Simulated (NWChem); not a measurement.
System: GaH5O; SMILES of its parts O.[GaH3]

Here is an NWChem input.

```
start job
memory heap 200 mb stack 900 mb global 1100 mb
geometry units angstroms noautosym nocenter noautoz
  Ga    -0.026095    -0.492659     0.019269
  H      1.469857    -0.569925    -0.493681
  H     -0.274694    -0.584118     1.580348
  H     -1.196826    -0.850317    -0.967605
  O     -0.117312     1.686126    -0.043594
  H      0.734099     2.041879    -0.327963
  H     -0.266131     2.034692     0.844481
end
basis spherical
  * library 6-31g*
end
dft
  xc b3lyp
  iterations 150
end
property
  shielding 5 1 2 4 5 6
end
task dft property
```

Excerpt of the output:

```
             Northwest Computational Chemistry Package (NWChem) 7.3.0
             --------------------------------------------------------

                             Geometry "geometry" -> ""
                             -------------------------

 Output coordinates in angstroms (scale by  1.889725989 to convert to a.u.)

  No.       Tag          Charge          X              Y              Z
 ---- ---------------- ---------- -------------- -------------- --------------
    1 Ga                  31.0000    -0.02609500    -0.49265900     0.01926900
    2 H                    1.0000     1.46985700    -0.56992500    -0.49368100
    3 H                    1.0000    -0.27469400    -0.58411800     1.58034800
    4 H                    1.0000    -1.19682600    -0.85031700    -0.96760500
    5 O                    8.0000    -0.11731200     1.68612600    -0.04359400
    6 H                    1.0000     0.73409900     2.04187900    -0.32796300
    7 H                    1.0000    -0.26613100     2.03469200     0.84448100

 Effective nuclear repulsion energy (a.u.)     118.7826185363

                              NWChem Property Module
                              ----------------------

  itol2e modified to match energy
  convergence criterion.

                                 NWChem DFT Module
                                 -----------------

 Summary of "ao basis" -> "ao basis" (spherical)
 ------------------------------------------------------------------------------
       Tag                 Description            Shells   Functions and Types
 ---------------- ------------------------------  ------  ---------------------
 Ga                          6-31g*                 12       32   5s4p3d
 H                           6-31g*                  2        2   2s
 O                           6-31g*                  6       14   3s2p1d

  itol2e modified to match energy
  convergence criterion.

[...]

          -----------------------------------------
          Chemical Shielding Tensors (GIAO, in ppm)
          -----------------------------------------

                                NWChem CPHF Module
                                ------------------

  scftype          =     RHF
  nclosed          =       22
  nopen            =        0
  variables        =      748
  # of vectors     =        3
  tolerance        = 0.10D-03
  level shift      = 0.00D+00
  max iterations   =       50
  max subspace     =       30

 SCF residual:    1.1909547925982742E-004

Iterative solution of linear equations
  No. of variables      748
  No. of equations        3
  Maximum subspace       30
        Iterations       50
       Convergence  1.0D-04

   iter   nsub   residual    time
   ----  ------  --------  ---------
     1      3    3.36D-01      33.7
     2      6    1.56D-02      38.6
     3      9    5.23D-04      43.4
     4     12    2.34D-05      48.2

      Atom:    1  Ga
        Diamagnetic
   2639.0493     -0.7979     -0.0442
     -0.7979   2648.0481     -0.6118
     -0.0442     -0.6118   2639.0540

        Paramagnetic
  -1033.4781    -10.8764     27.2803
    -10.8764   -947.6259     -8.2716
     27.2803     -8.2716  -1043.0634

        Total Shielding Tensor
   1605.5713    -11.6743     27.2360
    -11.6743   1700.4222     -8.8834
     27.2360     -8.8834   1595.9907

           isotropic =    1633.9947
          anisotropy =     103.9492

          Principal Components and Axis System
                 1           2           3
             1703.2942   1625.5671   1573.1229

      1        -0.1505      0.7500     -0.6441
      2         0.9814      0.1921     -0.0057
      3        -0.1195      0.6329      0.7649

      Atom:    2  H
        Diamagnetic
     40.0620     -2.1962     -6.4941
     -2.1962     23.6388      0.5198
     -6.4941      0.5198     23.1939

        Paramagnetic
     -5.8069      0.3759      1.8366
      0.3759      0.8210     -0.0619
      1.8366     -0.0619     -1.4245

        Total Shielding Tensor
     34.2550     -1.8203     -4.6574
     -1.8203     24.4599      0.4580
     -4.6574      0.4580     21.7694

           isotropic =      26.8281
          anisotropy =      13.9108

          Principal Components and Axis System
                 1           2           3
               36.1020     24.1637     20.2187

      1         0.9375      0.1397      0.3188
      2        -0.1588      0.9867      0.0345
      3        -0.3097     -0.0830      0.9472

      Atom:    3  H
        Diamagnetic
     32.6987      4.0276      9.9148
      4.0276     24.4665      3.4100
      9.9148      3.4100     29.2997

        Paramagnetic
     -3.7337     -1.1038     -2.3541
     -1.1038      0.2890     -0.9202
     -2.3541     -0.9202     -2.9202

        Total Shielding Tensor
     28.9650      2.9238      7.5607
      2.9238     24.7555      2.4898
      7.5607      2.4898     26.3795

           isotropic =      26.7000
          anisotropy =      14.8334

          Principal Components and Axis System
                 1           2           3
               36.5889     23.5094     20.0017

      1         0.7268     -0.2391     -0.6439
      2         0.3087      0.9512     -0.0047
      3         0.6135     -0.1953      0.7651

      Atom:    4  O
        Diamagnetic
    384.0125      4.7590     -6.6252
      4.7590    395.2340      4.0920
     -6.6252      4.0920    386.1860

        Paramagnetic
    -65.3976      0.8163    -24.1150
      0.8163    -86.3437      0.4637
    -24.1150      0.4637    -57.6698

[...]
```

Level: B3LYP/6-31G* (spherical d), GIAO. All runs use the structure optimised with PBE0/def2-SVP. The output numbers the shielded atoms by their place in the input's list. The printed shielding anisotropy is the first printed principal value minus the mean of the other two.
